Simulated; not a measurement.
Species: Am III. Configuration: [Rn] 5f5 7s1 7p1 (not the ground configuration).

Method: scalar-relativistic Kohn-Sham, PBEsol, spin-polarised, spherical densities, finite nucleus; open shells are filled with parallel spins first (spin-orbit coupling, left out, can overturn this in heavy ions); Fermi nuclear charge, rms radius 5.9048 fm; computed with a radial shooting solver on a logarithmic mesh with Libxc functionals.

Energy parts (eV):
total: -826077.05
kinetic: 983499.80
electron-nucleus: -2099884.76
Hartree: 303697.30
exchange-correlation: -13389.40

Orbitals (lengths in bohr, moments of r in powers of bohr; r(max) is where P^2 peaks):
orbital  occ.  eigenvalue (eV)      <r>   <1/r>    r(max)       <r^4>
1s up       1        -125387.8  0.01302   129.9  0.007666   1.651e-07
1s down     1        -125387.8  0.01302   129.9  0.007666   1.651e-07
2s up       1        -23761.42  0.05461   30.66   0.04597  0.00002224
2s down     1        -23761.38  0.05461   30.66   0.04597  0.00002224
2p up       3        -19535.00  0.05132   25.17   0.03962  0.00002090
2p down     3        -19534.97  0.05132   25.17   0.03962  0.00002090
3s up       1        -6082.810   0.1410   11.27    0.1304   0.0007829
3s down     1        -6082.204   0.1410   11.27    0.1304   0.0007828
3p up       3        -4918.083   0.1459   9.736    0.1339   0.0009557
3p down     3        -4917.449   0.1459   9.737    0.1339   0.0009555
3d up       5        -3952.974   0.1329   8.999    0.1096   0.0007409
3d down     5        -3952.471   0.1329   8.999    0.1096   0.0007407
4s up       1        -1598.971   0.3042   4.932    0.2897     0.01555
4s down     1        -1598.550   0.3042   4.931    0.2897     0.01555
4p up       3        -1218.710   0.3289   4.304    0.3111     0.02193
4p down     3        -1218.340   0.3289   4.304    0.3111     0.02191
4d up       5        -852.0984   0.3406   3.888    0.3138     0.02727
4d down     5        -851.6899   0.3406   3.888    0.3139     0.02724
4f up       7        -469.8821   0.3338   3.548    0.2707     0.02978
4f down     7        -469.2701   0.3337   3.549    0.2707     0.02968
5s up       1        -381.8753   0.6264   2.249    0.5969      0.2685
5s down     1        -379.8997   0.6251   2.255    0.5962      0.2662
5p up       3        -262.2701   0.7061   1.933    0.6646      0.4449
5p down     3        -259.7275   0.7043   1.939    0.6634      0.4406
5d up       5        -140.4919   0.8209   1.616    0.7465      0.8750
5d down     5        -137.4209   0.8187   1.622    0.7443      0.8692
6s up       1         -77.1113    1.350  0.9817     1.249       5.842
6s down     1         -74.1130    1.359  0.9730     1.253       6.016
6p up       3         -47.0251    1.643  0.7892     1.483       13.35
6p down     3         -44.6566    1.657  0.7794     1.494       13.80
5f up       5         -29.6497    1.192   1.101    0.9379       5.535
5f down     0         -26.4727    1.208   1.092    0.9354       6.009
7s up       1         -19.6242    3.138  0.4016     2.892       166.7
7s down     0         -17.6835    3.131  0.4039     2.899       165.6
7p up       1         -13.4008    3.900  0.3211     3.614       398.0

The highest occupied level is 7p up at -13.401 eV. The configuration is held as typed, so some empty levels lie below it. Summed over all electrons, <r^2> = 75.02 bohr^2, which gives a Langevin (diamagnetic) susceptibility term of -59.4 x 10^-6 cm^3/mol. The electron density at the nucleus is 8.74e+06 e/bohr^3 (large components only). The density falls to 0.001 e/bohr^3 at r = 4.84 bohr. Spin moment in Bohr magnetons: 7. The spin density at the nucleus is 323.5 e/bohr^3 (1s 0.7, 2s -2.0, 3s -14.7, 4s 13.2, 5s -59.7, 6s 46.6, 7s 339.4).

Timing: the calculation behind this needed 0.53 s on one thread (processor not recorded).
